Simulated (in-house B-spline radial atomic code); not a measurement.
RPA and G0W0 on r2SCAN: the polonium ion Po⁵⁺

Configuration [Xe] 4f14 5d10 6s1, highest spin, mean-field start r2SCAN. Computed with an all-electron radial atomic-structure program (B-spline basis): all electrons, scalar-relativistic (spin-free one-electron X2C), finite nucleus, each spin shell either full or empty, empty states to l = 9 with an (l + 1/2)⁻⁴ tail; G0W0 by contour deformation at full frequency.

Without the two-electron picture change, the correlation of inner shells comes somewhat too large for so heavy an element.

Command:
```bash
python run_gw.py task.json out
```
Settings (radii: box in bohr, nucleus in fm):
```
Z                        84
electrons                79
configuration            [Xe] 4f14 5d10 6s1
hamiltonian              x2c
method                   r2scan
lmax                     9
rms_radius               5.5628
spin_polarised           True
box_radius               10.43
intervals                66
ion_configuration        [Xe] 4f14 5d10
```

Time taken, with all properties: 9.9 s on 1 thread of Arm Neoverse V1, on a shared host.

Energies (hartree):

```
                                     term         value
                         mean-field total  -22192.61263
Hartree-Fock functional on these orbitals  -22186.48767
                      direct second order       -8.0488
                    second-order exchange        1.9926
                         SOSEX correction        1.8865
```

(1) What is the RPA correlation energy, and what remains with SOSEX?

Quasi-particle levels (eV):

```
  level  occupied  mean field  Σx - vxc     Σc  QP weight    G0W0
  6s up       yes      -66.15     -3.35      ?          ?       ?
5d down       yes      -87.46     -8.69  -0.12      0.955  -96.27
  5d up       yes      -87.98     -8.67  -0.08      0.945  -96.73
6s down        no      -63.85      7.84  -3.12      0.964  -59.13
```

G0W0 = mean field + (Σx - vxc) + Σc, with Σc (partial-wave tail included) taken at the quasi-particle energy. Only the outer levels were computed. Levels of low weight are left out.

(2) Where does G0W0 put 6s up?

(3) What does it cost to remove one electron (to [Xe] 4f14 5d10) by differences of total energies, each species on its own start (correlation terms add to the Hartree-Fock functional)?

Answers

(1) RPA gives -7.14 hartree (-2.46 eV per electron); RPA + SOSEX gives -5.2535, and the second-order doubles -6.0561 hartree (no singles). SOSEX takes back 26 % of the RPA value.

(2) At -71.79 eV, with Σc = -2.29 eV and a quasi-particle weight of 0.971. The tabulated removal energy is 69.1 ± 2 eV (NIST, tabulated theory); the calculation leaves out spin-orbit coupling, Breit and QED terms, and what these don't explain is the method's own error.

(3) r2SCAN 71.32 eV, Hartree-Fock functional 69.07 eV, + RPA 71.55 eV, + RPA + SOSEX 70.85 eV, + second order 72.10 eV. Tabulated: 69.1 ± 2 eV (NIST, tabulated theory); the calculation leaves out spin-orbit coupling, Breit and QED terms, and what these don't explain is the method's own error.
